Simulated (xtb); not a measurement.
BaCl (SMILES [Cl][Ba]), doublet, at a GFN2-xTB geometry (such geometries of metal compounds can be far from the true shape) (the spin is typed, not shown lowest), atoms displaced at random by about 0.06 Å a coordinate; GFN2-xTB run with xtb.

This input is right and runs as meant.

The xtb input:
```
$ xtb mol.xyz --gfn 2 --chrg 0 --uhf 1 --ohess --json

# file mol.xyz
2

Ba     0.01669048    -0.03430565    -0.50776471
Cl    -0.04166549    -0.03034798     1.91362954
```

It converges to -5.07507 Eh.

Edit:
```diff
-$ xtb mol.xyz --gfn 2 --chrg 0 --uhf 1 --ohess --json
+$ xtb mol.xyz --gfn 3 --chrg 0 --uhf 1 --ohess --json
```

Problem. What happens when this is run?

Solution. --gfn 3 names no method. The program accepts it and gives the same energy as the correct input, -5.07507 Eh, so here the slip does no harm.

Edit:
```diff
-$ xtb mol.xyz --gfn 2 --chrg 0 --uhf 1 --ohess --json
+$ xtb mol.xyz --gfn 2 --chrg 0 --uhf 1 --ohess --gnf2 --json
```

Problem. What happens when this is run?

Solution. An option is misspelt. The program ignores the option; the run is otherwise unchanged.

Edit:
```diff
-$ xtb mol.xyz --gfn 2 --chrg 0 --uhf 1 --ohess --json
+$ xtb mol.xyz --gfn 2 --chrg 0 --uhf 1 --ohess --alpb css2 --json
```

Problem. What does the program do after this edit?

Solution. The solvent name is misspelt. The program stops before any SCF cycle: `-1- solv_model_loadInternalParam: solvent: 'css2' is not parametrized`.
